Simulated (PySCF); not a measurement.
PySCF input file for B(H)2(Me)(SH2) (CH7BS), SMILES BC.S (of its parts, which are bonded in the computed structure), neutral, multiplicity 1, TDA-ωB97X/def2-SVPD. Coordinates come from a PBE0-D3(BJ)/def2-SVP optimisation.

```python
import numpy as np
from pyscf import gto, scf, dft, tdscf

mol = gto.M(
    atom='''
    B    -0.78108002   -0.66183348    0.00000000
    H    -1.45395280   -0.55126180    1.01565922
    H    -1.45395279   -0.55126180   -1.01565923
    C     0.37068453   -1.77041528   -0.00000000
    H     1.01964321   -1.73767998   -0.89240893
    H    -0.10558125   -2.76602416   -0.00000000
    H     1.01964320   -1.73767998    0.89240894
    S     0.04368206    1.19115698   -0.00000000
    H     0.97829017    1.10852756    0.97745090
    H     0.97829017    1.10852757   -0.97745089
    ''',
    basis='def2-SVPD',
    charge=0,
    spin=0,
    symmetry=True,
    max_memory=1600,
    verbose=4,
)
mf = dft.RKS(mol, xc='wb97x').density_fit(auxbasis='def2-universal-jkfit')
mf.grids.level = 3
mf.conv_tol = 1e-9
mf.max_cycle = 100
mf.kernel()
mf.grids = dft.Grids(mol).set(level=1).build(with_non0tab=True)  # coarser grid for the response kernel
td = tdscf.TDA(mf)
td.singlet = True
td.nstates = 10
td.conv_tol = 1e-4
td.kernel(x0=td.get_init_guess(mf, 15))
td.analyze()
tt = tdscf.TDA(mf)
tt.singlet = False
tt.nstates = 4
tt.conv_tol = 1e-4
tt.kernel(x0=tt.get_init_guess(mf, 9))
tt.analyze(verbose=3)
```

Program output:

```
PySCF version 2.14.0

[INPUT] verbose = 4
[INPUT] num. atoms = 10
[INPUT] num. electrons = 34
[INPUT] charge = 0
[INPUT] spin (= nelec alpha-beta = 2S) = 0
[INPUT] symmetry True subgroup None
[INPUT] Mole.unit = angstrom
[INPUT] Symbol           X                Y                Z      unit          X                Y                Z       unit  Magmom
[INPUT]  1 B     -0.781080020000  -0.661833480000   0.000000000000 AA   -1.476027319170  -1.250684017268   0.000000000000 Bohr   0.0
[INPUT]  2 H     -1.453952800000  -0.551261800000   1.015659220000 AA   -2.747572590045  -1.041733824935   1.919317761689 Bohr   0.0
[INPUT]  3 H     -1.453952790000  -0.551261800000  -1.015659230000 AA   -2.747572571147  -1.041733824935  -1.919317780587 Bohr   0.0
[INPUT]  4 C      0.370684530000  -1.770415280000   0.000000000000 AA    0.700492240313  -3.345600005945   0.000000000000 Bohr   0.0
[INPUT]  5 H      1.019643210000  -1.737679980000  -0.892408930000 AA    1.926846411672  -3.283739254340  -1.686408468816 Bohr   0.0
[INPUT]  6 H     -0.105581250000  -2.766024160000   0.000000000000 AA   -0.199519646389  -5.227028116330   0.000000000000 Bohr   0.0
[INPUT]  7 H      1.019643200000  -1.737679980000   0.892408940000 AA    1.926846392775  -3.283739254340   1.686408487713 Bohr   0.0
[INPUT]  8 S      0.043682060000   1.191156980000   0.000000000000 AA    0.082547129957   2.250960463564   0.000000000000 Bohr   0.0
[INPUT]  9 H      0.978290170000   1.108527560000   0.977450900000 AA    1.848700491654   2.094813489932   1.847114501210 Bohr   0.0
[INPUT] 10 H      0.978290170000   1.108527570000  -0.977450890000 AA    1.848700491654   2.094813508830  -1.847114482312 Bohr   0.0

nuclear repulsion = 101.725494332045
point group symmetry = Cs
symmetry origin: [-2.77900900e-09  5.55801784e-10  5.55801810e-10]
symmetry axis x: [1.00000000e+00 2.40373230e-09 2.34936299e-09]
symmetry axis y: [ 2.40373230e-09 -1.00000000e+00  1.92276433e-10]
symmetry axis z: [-2.34936299e-09  1.92276411e-10  1.00000000e+00]
num. orbitals of irrep A' = 77
num. orbitals of irrep A" = 46
number of shells = 55
number of NR pGTOs = 175
number of NR cGTOs = 123
basis = def2-SVPD
ecp = {}


[settings echo left out]
init E= -465.160921636964
HOMO (A') = -0.346130676725953  LUMO (A') = 0.0307381369467445  gap/eV = 10.25512
cycle= 1 E= -465.117198571167  delta_E= 0.0437  |g|= 0.305  |ddm|= 3.21
HOMO (A') = -0.348113973579591  LUMO (A') = 0.0304930886178161  gap/eV = 10.30242
cycle= 2 E= -465.146982777858  delta_E= -0.0298  |g|= 0.167  |ddm|= 0.799
HOMO (A") = -0.388215809727286  LUMO (A') = 0.0489135601480837  gap/eV = 11.89490
cycle= 3 E= -465.155062780733  delta_E= -0.00808  |g|= 0.0302  |ddm|= 0.269
HOMO (A") = -0.38764386587269  LUMO (A') = 0.0535492491962954  gap/eV = 12.00548
cycle= 4 E= -465.15539019227  delta_E= -0.000327  |g|= 0.00944  |ddm|= 0.08
HOMO (A") = -0.387307810690138  LUMO (A') = 0.0529858135447436  gap/eV = 11.98100
cycle= 5 E= -465.155425900671  delta_E= -3.57e-05  |g|= 0.00189  |ddm|= 0.0219
HOMO (A") = -0.387321402887396  LUMO (A') = 0.0529580948791053  gap/eV = 11.98062
cycle= 6 E= -465.155427996126  delta_E= -2.1e-06  |g|= 0.000509  |ddm|= 0.00524
HOMO (A") = -0.387205380879874  LUMO (A') = 0.0529635384290197  gap/eV = 11.97761
cycle= 7 E= -465.15542813211  delta_E= -1.36e-07  |g|= 0.000148  |ddm|= 0.00145
HOMO (A") = -0.387234713076882  LUMO (A') = 0.0529586330251406  gap/eV = 11.97827
cycle= 8 E= -465.1554281475  delta_E= -1.54e-08  |g|= 2.62e-05  |ddm|= 0.000607
HOMO (A") = -0.387233621054352  LUMO (A') = 0.0529590624869702  gap/eV = 11.97825
cycle= 9 E= -465.155428148124  delta_E= -6.24e-10  |g|= 6.22e-06  |ddm|= 0.000151
HOMO (A") = -0.387233299306097  LUMO (A') = 0.0529586574843934  gap/eV = 11.97823
Extra cycle  E= -465.155428148158  delta_E= -3.42e-11  |g|= 2.49e-06  |ddm|= 2.8e-05
converged SCF energy = -465.155428148158
tot grids = 33984


******** <class 'pyscf.tdscf.rks.TDA'> for <class 'pyscf.df.df_jk.DFSymAdaptedRKS'> ********
nstates = 10 singlet
deg_eia_thresh = 1.000e-03
wfnsym = None
conv_tol = 0.0001
eigh lindep = 1e-12
eigh level_shift = 0
eigh max_cycle = 100


Excitation energies (eV)
[7.11108865 7.5522189  7.58448291 7.71041621 7.97273957 8.03563825
 8.24356573 8.50296533 8.86591081 9.04223134]

** Singlet excitation energies and oscillator strengths **
Excited State   1:   A"      7.11109 eV    174.35 nm  f=0.0012
      12 -> 19       -0.10964
      13 -> 19       -0.12195
      15 -> 19        0.59507
      16 -> 19        0.30572
Excited State   2:   A'      7.55222 eV    164.17 nm  f=0.0153
      12 -> 18        0.10596
      15 -> 18       -0.47287
      16 -> 18       -0.46284
      16 -> 20       -0.12281
Excited State   3:   A"      7.58448 eV    163.47 nm  f=0.0049
      17 -> 18        0.61711
      17 -> 20        0.30723
Excited State   4:   A'      7.71042 eV    160.80 nm  f=0.0250
      15 -> 18        0.10724
      16 -> 18       -0.16348
      17 -> 19        0.65690
Excited State   5:   A"      7.97274 eV    155.51 nm  f=0.0151
      15 -> 19        0.30235
      16 -> 19       -0.61898
Excited State   6:   A'      8.03564 eV    154.29 nm  f=0.0243
      15 -> 18        0.43378
      15 -> 20        0.22493
      16 -> 18       -0.42316
      16 -> 20       -0.13297
      17 -> 19       -0.16653
Excited State   7:   A"      8.24357 eV    150.40 nm  f=0.0109
      17 -> 18       -0.23444
      17 -> 20        0.52722
      17 -> 23       -0.15290
      17 -> 24        0.13409
      17 -> 26       -0.30195
Excited State   8:   A'      8.50297 eV    145.81 nm  f=0.0084
      16 -> 18        0.14150
      16 -> 20       -0.56546
      16 -> 24       -0.10820
      16 -> 25        0.11363
      16 -> 26        0.30235
Excited State   9:   A'      8.86591 eV    139.84 nm  f=0.4402
      15 -> 18        0.15468
      15 -> 20       -0.57338
      15 -> 26        0.14522
      16 -> 24        0.11400
      17 -> 19       -0.12982
      17 -> 21       -0.15836
Excited State  10:   A"      9.04223 eV    137.12 nm  f=0.0921
      17 -> 22       -0.45406
      17 -> 23       -0.38480
      17 -> 24       -0.11225
      17 -> 25        0.19462
      17 -> 26        0.23646

** Transition electric dipole moments (AU) **
state          X           Y           Z        Dip. S.      Osc.
  1        -0.0000     -0.0000     -0.0834      0.0070      0.0012
  2        -0.1277      0.2581     -0.0000      0.0829      0.0153
  3        -0.0000      0.0000      0.1626      0.0264      0.0049
  4         0.2053      0.3005      0.0000      0.1324      0.0250
  5        -0.0000     -0.0000      0.2785      0.0776      0.0151
  6        -0.2033     -0.2869     -0.0000      0.1236      0.0243
  7         0.0000     -0.0000      0.2326      0.0541      0.0109
  8         0.1162     -0.1638      0.0000      0.0403      0.0084
  9        -0.8004     -1.1772     -0.0000      2.0264      0.4402
 10        -0.0000      0.0000      0.6449      0.4159      0.0921

** Transition velocity dipole moments (imaginary part, AU) **
state          X           Y           Z        Dip. S.      Osc.
  1        -0.0000      0.0000     -0.0097      0.0001      0.0002
  2        -0.0240      0.1237     -0.0000      0.0159      0.0382
  3        -0.0000     -0.0000      0.0475      0.0023      0.0054
  4         0.0220      0.0555      0.0000      0.0036      0.0084
  5        -0.0000      0.0000      0.0165      0.0003      0.0006
  6        -0.0301     -0.0841     -0.0000      0.0080      0.0180
  7         0.0000     -0.0000      0.0978      0.0096      0.0211
  8         0.0791     -0.0363      0.0000      0.0076      0.0162
  9        -0.2015     -0.2966     -0.0000      0.1286      0.2631
 10        -0.0000      0.0000      0.1681      0.0282      0.0567

** Transition magnetic dipole moments (imaginary part, AU) **
state          X           Y           Z
  1         0.5780      0.0245     -0.0000
  2         0.0000     -0.0000     -0.6759
  3         0.3135     -0.8190      0.0000
  4        -0.0000     -0.0000      0.3041
  5        -0.5245     -0.1263      0.0000
  6         0.0000     -0.0000     -0.2917
  7        -0.6815      0.0637     -0.0000
  8        -0.0000      0.0000      0.5074
  9         0.0000     -0.0000     -0.9956
 10         0.1323     -0.7809      0.0000


******** <class 'pyscf.tdscf.rks.TDA'> for <class 'pyscf.df.df_jk.DFSymAdaptedRKS'> ********
nstates = 4 triplet
deg_eia_thresh = 1.000e-03
wfnsym = None
conv_tol = 0.0001
eigh lindep = 1e-12
eigh level_shift = 0
eigh max_cycle = 100


Excitation energies (eV)
[6.62161584 7.03916447 7.40204099 7.48771024]

** Triplet excitation energies and oscillator strengths **
Excited State   1:   A"      6.62162 eV    187.24 nm  f=0.0000
Excited State   2:   A'      7.03916 eV    176.13 nm  f=0.0000
Excited State   3:   A'      7.40204 eV    167.50 nm  f=0.0000
Excited State   4:   A"      7.48771 eV    165.58 nm  f=0.0000
```

The run converged.

Cost: very roughly 100 core-seconds.
